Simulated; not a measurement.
A set of 12 reactions (group exchange), with CCSD(T)/CBS values in kJ/mol:

```
                                                               reaction      ΔE
                         `[NH2][Ge][OH]` + CH₄ → `[CH3][Ge][NH2]` + H₂O    94.4
                         `[F][SbH][SH]` + SiH₄ → `[F][SbH][SiH3]` + H₂S    37.3
`[OH][AlH][SiH2][SeH]` + `C[SiH3]` → `C[SiH2][AlH][OH]` + `[SiH3][SeH]`    10.7
`B[CH2][Zn][AlH][SiH3]` + CH₃SH → `[SiH3][AlH][SH]` + `B[CH2][Zn][CH3]`  -135.8
          `[SiH3][O][SnH3]` + `FC(F)F` → `F[C](F)(F)[SnH3]` + `O[SiH3]`    82.8
   `[F][Sn]([F])([SiH3])[Cl]` + CH₄ → `[CH3][Sn]([F])([F])[SiH3]` + HCl   100.3
                `C=[CH][SnH2][Br]` + `C=C` → `C=[CH][SnH2][CH]=C` + HBr   130.9
           `C[Si](C)(C)C` + `[CH3][MgH]` → `C[CH2][MgH]` + `C[SiH](C)C`    69.2
    `[F][Sn]([Cl])([Cl])[Cl]` + CH₄ → `[CH3][Sn]([Cl])([Cl])[Cl]` + H–F    34.9
                `NC[SiH2][AlH2]` + `OC=S` → `NCC(O)=S` + `[AlH2][SiH3]`   -30.6
   `[OH][GaH][SeH]` + `C[BH][AlH2]` → `[AlH2][BH]C[SeH]` + `[OH][GaH2]`   130.8
                        `CC#CS[SiH3]` + SiH₄ → `[SiH3]C#CS[SiH3]` + CH₄   -68.5
```

Program: an electronic-structure code. Geometries: PBE0-D4/def2-TZVP. ΔE: electronic, gas phase. CBS: MP2 limit from def2 TZ/QZ plus the TZ coupled-cluster correction, frozen cores. This one scheme is used for every species. Functionals use def2-TZVPP. B3LYP here is the variant with VWN-RPA as its local correlation; programs differ in this. def2 core potentials past Kr. For Br, Ga, Ge, Mg, Sb, Se, Sn outer-core shells are correlated without core-valence functions, which leaves a few kJ/mol of doubt a bond. Scalar relativity is left out up to krypton. Each species was taken in one conformer, which may not be the lowest. Close contacts that the SMILES don't draw, and that count in the energies: Se···Al 2.75 Å in `[AlH2][BH]C[SeH]`.

(1) Give the mean, mean absolute and largest difference (level minus CCSD(T)/CBS, kJ/mol) for: PBE-D4, PBE0-D4, B3LYP-D4, ωB97M-V, r2SCAN, PBE0, B3LYP, MP2/def2-TZVPP, SCS-MP2/def2-TZVPP, CCSD/def2-TZVPP, HF/def2-QZVPP, MP2/def2-QZVPP, SCS-MP2/def2-QZVPP, CCSD/CBS(def2). (An estimate is asked.)

The largest T1 diagnostic in the set is 0.018, for `OC=S` (customary mark 0.02).

CCSD(T)/CBS is a level of theory with its own doubt, and the functionals carry their triple-zeta basis error, so these figures describe this set and don't rank the functionals.

## Answers

(1) Computed: 
```
             level  mean  mean absolute  largest
            PBE-D4  -0.1            5.3    -18.0
           PBE0-D4   0.4            3.5      9.1
          B3LYP-D4   3.6            4.7     11.4
           ωB97M-V   1.3            3.5     -8.7
            r2SCAN   2.8            5.1     16.1
              PBE0   1.2            4.8     10.1
             B3LYP   5.1            7.7     17.9
    MP2/def2-TZVPP  -2.0            4.3    -13.4
SCS-MP2/def2-TZVPP   0.3            3.3      8.1
   CCSD/def2-TZVPP  -0.6            2.9     -6.7
     HF/def2-QZVPP  11.5           15.3     26.7
    MP2/def2-QZVPP  -0.7            3.6    -13.9
SCS-MP2/def2-QZVPP   1.5            3.3      8.7
    CCSD/CBS(def2)   1.1            1.7      4.6
```

Wall-clock times of runs on species here (2 to 17 atoms): PBE-D4/def2-TZVPP single point (44 runs), 0.2 to 7.5 s each on 2 to 4 threads, plus one NVIDIA H100 GPU for 2 of the runs; B3LYP-D4/def2-TZVPP single point (44 runs), 0.25 to 8 s each on 2 to 4 threads, plus one NVIDIA H100 GPU for 2 of the runs; CCSD(T)/def2-QZVPP single point (16 runs), 0.75 to 44 s each on 2 to 4 threads, plus one NVIDIA H100 GPU for 5 of the runs; wB97M-V/def2-TZVPP single point (44 runs), 0.55 to 19 s each on 2 to 4 threads, plus one NVIDIA H100 GPU for 2 of the runs; PBE0-D4/def2-TZVP relaxation (44 runs), 0.6 s to 2.2 min each on 2 to 4 threads, plus one NVIDIA H100 GPU for 3 of the runs; PBE0-D4/def2-TZVP vibrational analysis (35 runs), 0.8 s to 4.1 min each on 2 to 4 threads, plus one NVIDIA H100 GPU for one of the runs. They ran on various AMD EPYC, Arm Neoverse and Intel Xeon processors (where recorded). Some hosts and some GPUs were shared, and the program was a development build.
